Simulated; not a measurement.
Reactions of `[BH2][SnH2][C]#C`.

Computed with an electronic-structure code on PBE0-D4/def2-TZVP structures; ΔE is electronic, products minus reactants. CCSD(T)/CBS adds triple-zeta CCSD(T) − MP2 to the extrapolated MP2 energy (def2 sets, frozen cores). Double bonds are as drawn, so ΔE can hold a change between cis and trans. def2 core potentials past Kr. For Sn outer-core shells are correlated without core-valence functions, which leaves a few kJ/mol of doubt a bond. Each species was taken in one conformer, which may not be the lowest. Close contacts that the SMILES don't draw, and that count in the energies: F···B 1.84 Å in `B[SiH2][SiH2]CF`; Cl···B 2.10 Å in `[BH2][SnH2][CH2]Cl`.

(1) Order these by ΔE at CCSD(T)/CBS, lowest first. (An estimate is asked.)
A. `[BH2][SnH2][C]#C` + `O/C=C/[SiH3]` → `[BH2][SnH2][OH]` + `C#C/C=C\[SiH3]`
B. `[BH2][SnH2][C]#C` + `CC(N)=O` → `BNC(C)=O` + `C#[C][SnH3]`
C. `[BH2][SnH2][C]#C` + `OBCCl` → `[BH2][SnH2][CH2]Cl` + `C#CBO`
D. `[BH2][SnH2][C]#C` + `FC[SiH2][SiH2]F` → `B[SiH2][SiH2]CF` + `C#[C][SnH2][F]`

Largest T1 diagnostic: 0.015, for `BNC(C)=O`.

Results:

(1) B (-125.9 kJ/mol), A (-37.7 kJ/mol), C (-2.3 kJ/mol), D (+56.8 kJ/mol).

Wall-clock times of runs on species here (7 to 13 atoms): PBE0-D4/def2-TZVP relaxation (13 runs), 8.5 to 61 s each; PBE0-D4/def2-TZVP vibrational analysis (10 runs), 54 s to 3.8 min each. They ran on 2 to 4 threads of various AMD EPYC and Arm Neoverse processors (where recorded). Some hosts were shared, so the times are rough. The program was a development build.
